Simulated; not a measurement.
Valence configurations of Bk II (all share [Rn]). Calculated with a radial shooting solver on a logarithmic mesh with Libxc functionals: scalar-relativistic Kohn-Sham, SCAN, spin-unpolarised, spherical densities, finite nucleus; meta-GGA in the generalised Kohn-Sham scheme; Fermi nuclear charge, rms radius 5.82 fm (estimated from 0.836 A^(1/3) + 0.57 fm). Energies are relative to 5f9 7s1; eigenvalues in eV.

valence          E (eV)    e(5f)   e(6d)   e(7p)    e(7s)
5f9 7s1           0.000  -10.130       -       -   -9.241
5f10              0.551   -5.562       -       -        -
5f9 6d0.5 7s0.5   1.310   -9.570  -6.214       -   -8.836
5f9 6d1           2.632   -9.046  -5.856       -        -
5f8.5 7s1 7p0.5   3.275  -13.583       -  -5.829  -10.480
5f8.5 6d1 7s0.5   3.329  -11.463  -6.822       -   -9.262
5f9 7p1           4.249  -11.815       -  -5.852        -
5f8 6d1 7s1       4.901  -14.048  -7.841       -  -10.033
5f8 6d1 7p1       9.611  -15.704  -9.038  -6.177        -
5f7.5 7s1 7p1.5  13.849  -20.769       -  -7.323  -12.772

NIST lists [Rn] 5f9 7s1 as the ground configuration; this level of theory agrees among the configurations tried. The energies are those of spherical spin-averaged densities, not of single terms.

Run times: 10 timed runs behind this needed 0.18 to 0.21 s of wall time each (median 0.19 s), on one thread (processor not recorded).
